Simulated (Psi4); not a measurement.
CCl₂F (SMILES F[C](Cl)Cl), doublet, geometry from GFN2-xTB.

Psi4 was given this input:
```
memory 2 GB

molecule {
0 2
  F    -0.04318586    1.60871049   -0.07231913
  C    -0.01635213    0.31964443    0.30494405
  Cl    1.47801092   -0.44134869    0.00095220
  Cl   -1.44937648   -0.52313725   -0.07029291
}

set basis sto-3g
set reference uks

energy('pbe0')
print_variables()
```

Predict the <S^2> from PBE0/STO-3G in Psi4.

0.752

What number of basis functions does PBE0/STO-3G give?

28

Give the nuclear repulsion energy at this geometry.

200.2236 Eh

The <S^2> belongs to the state on which the SCF converged, which isn't shown to be the lowest.
